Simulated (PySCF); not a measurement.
Ga(Me)3(PH3) (C₃H₁₂GaP), SMILES P.[CH3][Ga]([CH3])[CH3] (of its parts, which are bonded in the computed structure), neutral, multiplicity 1. Atoms are numbered in the order given.

```xyz
17

Ga     0.0000     0.0000     0.5761
C     -0.9121     1.7669     0.8069
H     -0.3339     2.5967     0.3687
H     -1.0225     1.9811     1.8843
H     -1.9236     1.7762     0.3691
C      1.9862    -0.0935     0.8069
H      2.2269    -0.1051     1.8843
H      2.5000     0.7778     0.3691
H      2.4158    -1.0092     0.3687
C     -1.0741    -1.6734     0.8069
H     -1.2045    -1.8760     1.8843
H     -0.5764    -2.5540     0.3691
H     -2.0819    -1.5876     0.3687
P      0.0000     0.0000    -2.1173
H     -1.2292     0.0503    -2.8293
H      0.5710    -1.0897    -2.8293
H      0.6582     1.0394    -2.8293
```

Geometry: B3LYP-D3(BJ)/def2-SVP. The isomer is the one that the SMILES or the coordinates give; other isomers of the formula were not compared.

Calculation: PBE/def2-TZVP in PySCF.

ESP charges are fitted to the potential on shells at 1.4 to 2.0 van der Waals radii. Atomic charges (e):

```tsv
atom	Mulliken	Löwdin	meta-Löwdin	ESP fit	IAO
Ga1	0.30	-0.01	0.44	0.91	0.63
C2	-0.52	-0.51	-0.58	-0.81	-0.73
H3	0.12	0.12	0.11	0.15	0.14
H4	0.13	0.13	0.12	0.16	0.15
H5	0.12	0.12	0.11	0.15	0.14
C6	-0.52	-0.51	-0.58	-0.84	-0.73
H7	0.13	0.13	0.12	0.17	0.15
H8	0.12	0.12	0.11	0.16	0.14
H9	0.12	0.12	0.11	0.16	0.14
C10	-0.52	-0.51	-0.58	-0.84	-0.73
H11	0.13	0.13	0.12	0.17	0.15
H12	0.12	0.12	0.11	0.15	0.14
H13	0.12	0.12	0.11	0.15	0.14
P14	-0.18	0.36	0.13	0.04	0.22
H15	0.10	0.02	0.04	0.04	0.02
H16	0.10	0.02	0.04	0.04	0.02
H17	0.10	0.02	0.04	0.04	0.02
```
